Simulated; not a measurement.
Pa+, configuration [Rn] 5f2 7s1.75 7p0.25 (fractional occupations, a model configuration). Method: scalar-relativistic Kohn-Sham, SCAN, spin-polarised, spherical densities, finite nucleus; open shells are filled with parallel spins first (spin-orbit coupling, left out, can overturn this in heavy ions); meta-GGA in the generalised Kohn-Sham scheme; Fermi nuclear charge, rms radius 5.6995 fm; computed with a radial shooting solver on a logarithmic mesh with Libxc functionals.

Normalised radial functions P(r) = r R(r), r in bohr:

```
   r/bohr * 5f up (the largest magnitude, 0.851, reaches the edge; | marks zero)
 0.002381                             *
 0.003279                             *
 0.004552                             *
 0.006268                             *
 0.008701                             *
  0.01198                             *
  0.01663                             *
  0.02309                             *
   0.0318                             *
  0.04415                             |*
  0.06079                             |*
  0.08439                             |  *
   0.1162                             |     *
   0.1613                             |         *
    0.224                             |            *
   0.3084                             |          *
   0.4282                             | *
   0.5896                  *          |
   0.8185      *                      |
    1.127  *                          |
    1.565      *                      |
    2.172             *               |
    2.991                    *        |
    4.153                         *   |
    5.719                            *|
    7.939                             *
    10.93                             *
    15.18                             *
```

5f up: eigenvalue -10.313 eV, 1 radial node at r = 0.449 bohr, <r> = 1.54 bohr, 90 % of the charge inside 2.51 bohr.

The run behind this took 0.91 s of wall time on one thread (processor not recorded).
